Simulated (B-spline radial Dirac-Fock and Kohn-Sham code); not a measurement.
**Es⁷³⁺: scattering cross sections and density moments**

System: einsteinium as Es⁷³⁺, [Ar] 3d8.

Input of the calculation (task.json; shells as n, l, electrons):

```json
{"items": [{
  "Z": 99,
  "q": 73,
  "cfg": [[1, 0, 2], [2, 0, 2], [2, 1, 6], [3, 0, 2], [3, 1, 6], [3, 2, 8]],
  "A": 252,
  "rrms": 5.8505,
  "do": ["scatter"],
  "s": [0.0, 0.05, 0.1, 0.15, 0.2, 0.25, 0.3, 0.35, 0.4, 0.45, 0.5, 0.6, 0.7, 0.8, 0.9, 1.0, 1.1, 1.2, 1.4, 1.6, 1.8, 2.0, 2.5, 3.0, 3.5, 4.0, 5.0, 6.0],
  "pz": [0, 0.1, 0.2, 0.3, 0.4, 0.5, 0.6, 0.8, 1.0, 1.2, 1.4, 1.6, 1.8, 2.0, 2.5, 3.0, 4.0, 5.0, 7.0, 10.0, 15.0, 20.0, 30.0, 40.0, 60.0, 100.0],
  "hv_scatter": [1000, 5000, 10000, 17479.3, 20000, 30000, 50000, 500000]
}]}
```

Command: `python xray_run.py task.json out`

The computed values come from a B-spline atomic structure program: relativistic Hartree-Fock (Dirac-Fock) wave functions, averaged over the configuration.

| Quantity | Value |
| --- | --- |
| Sum of ⟨r⟩ | 2.417 bohr |
| Sum of ⟨r²⟩ | 0.3169 bohr² |
| Sum of ⟨1/r⟩ | 700.11 per bohr |
| Langevin diamagnetic susceptibility | -0.251 × 10⁻⁶ cm³/mol |
| Lamb shielding (α²/3)Σ⟨1/r⟩ | 12430 ppm |

Coherent scattering is the Thomson cross section weighted by f₀², without anomalous dispersion; incoherent scattering is Klein-Nishina weighted by S. The Lamb formula is the non-relativistic shielding expression. Electron correlation is left out. A dash stands where the photon energy is too low for the impulse approximation behind that column.

```
hν (keV)  coherent (b)  incoherent (b)  incoherent per electron (b)
       1         449.4               –                            –
       5         443.2               –                            –
      10         424.7               –                            –
 17.4793         380.0               –                            –
      20         362.2               –                            –
      30         288.4               –                            –
      50         173.8               –                            –
     500         4.709           6.806                        0.262
```
